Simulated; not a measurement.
Minus the highest occupied eigenvalue as an estimate of the ionisation energy, Bk to Bk19+. The LB94 potential has the -1/r tail that LDA and GGA lack but no energy functional. Calculated with a radial shooting solver on a logarithmic mesh with Libxc functionals: scalar-relativistic Kohn-Sham, LB94 model potential, spin-polarised, spherical densities, finite nucleus; open shells are filled with parallel spins first (spin-orbit coupling, left out, can overturn this in heavy ions); Fermi nuclear charge, rms radius 5.82 fm (estimated from 0.836 A^(1/3) + 0.57 fm).

species,configuration,HOMO,-e(HOMO) (eV),<r> (bohr),"IE, NIST (eV)",kind
Bk,[Rn] 5f9 7s2,7s down,7.042,3.75,6.198,exp.
Bk+,[Rn] 5f9 7s1,7s up,13.917,3.37,11.9,semi-emp.
Bk2+,[Rn] 5f9,5f down,24.118,1.21,21.6,semi-emp.
Bk3+,[Rn] 5f8,5f down,38.708,1.15,36.0,semi-emp.
Bk4+,[Rn] 5f7,5f up,57.320,1.10,56,theory
Bk5+,[Rn] 5f6,5f up,74.667,1.07,70,theory
Bk6+,[Rn] 5f5,5f up,93.052,1.03,90,theory
Bk7+,[Rn] 5f4,5f up,112.39,1.01,114,theory
Bk8+,[Hg] 5f6 6p3,5f up,123.72,1.02,130,theory
Bk9+,[Hg] 5f6 6p2,5f up,141.09,1.01,147,theory
Bk10+,[Hg] 5f5 6p2,5f up,162.01,0.985,171,theory
Bk11+,[Hg] 5f4 6p2,5f up,183.73,0.962,195,theory
Bk12+,[Hg] 5f3 6p2,6p up,204.42,1.34,218,theory
Bk13+,[Hg] 5f2 6p2,6p up,223.52,1.31,240,theory
Bk14+,[Hg] 5f2 6p1,6p up,241.42,1.29,259,theory
Bk15+,[Hg] 5f2,5f up,270.31,0.904,279,theory
Bk16+,[Hg] 5f1,5f up,295.26,0.887,303,theory
Bk17+,[Hg],6s,351.26,1.10,339,theory
Bk18+,[Xe] 4f14 5d10 6s1,6s up,372.76,1.09,361,theory
Bk19+,[Xe] 4f14 5d10,5d,505.11,0.738,497,theory

Reference values: NIST Atomic Spectra Database (exp. = measured, semi-emp. = semi-empirical, theory = theoretical value adopted there). Open shells are spherical and high-spin; term and fine-structure splittings are not resolved. Spin-orbit splitting is averaged out at the scalar-relativistic level.

Timing: 20 timed runs behind this took 0.34 to 5.8 s of wall time each (median 0.41 s), on one thread (processor not recorded).
